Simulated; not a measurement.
Q: The fermium ion Fm25+, 75 electrons, occupied as [Xe] 4f14 5d7. All-electron calculation, scalar-relativistic Kohn-Sham, r2SCAN, spin-polarised, spherical densities, finite nucleus; open shells are filled with parallel spins first (spin-orbit coupling, left out, can overturn this in heavy ions); meta-GGA in the generalised Kohn-Sham scheme; Fermi nuclear charge, rms radius 5.89 fm (estimated from 0.836 A^(1/3) + 0.57 fm). Program: a radial shooting solver on a logarithmic mesh with Libxc functionals. Some entries of the table are withheld. Estimate them.

orbital,occ.,eigenvalue (hartree),r(max) (bohr)
1s down,1,-5268.278,0.006917
1s up,1,-5268.278,0.006917
2s up,1,-1038.657,0.04224
2s down,1,-1038.602,0.04224
2p up,3,-839.4495,0.03707
2p down,3,-839.4019,0.03707
3s up,1,-287.1313,0.1202
3s down,1,-287.1193,0.1202
3p up,3,-232.7017,0.1252
3p down,3,-232.6864,0.1252
3d up,5,-191.3701,0.1029
3d down,5,-191.3342,0.1029
4s up,1,-93.71062,0.2664
4s down,1,-93.67046,0.2664
4p up,3,-75.86165,0.2884
4p down,3,-75.83165,0.2885
4d up,5,-59.98143,0.2906
4d down,5,-59.94118,0.2907
4f up,7,-44.02775,(1)
4f down,7,-43.98152,(2)
5s up,1,-38.23266,0.5363
5s down,1,-38.04321,0.5350
5p up,3,(3),(4)
5p down,3,(5),(6)
5d up,5,-26.17165,0.6436
5d down,2,-25.94249,0.6429

A: 
(1) 4f up r(max) (bohr): 0.2482
(2) 4f down r(max) (bohr): 0.2483
(3) 5p up eigenvalue (hartree): -32.15427
(4) 5p up r(max) (bohr): 0.5931
(5) 5p down eigenvalue (hartree): -31.93346
(6) 5p down r(max) (bohr): 0.5921

Run time: the run behind this needed 0.26 s of wall time on one thread (processor not recorded).
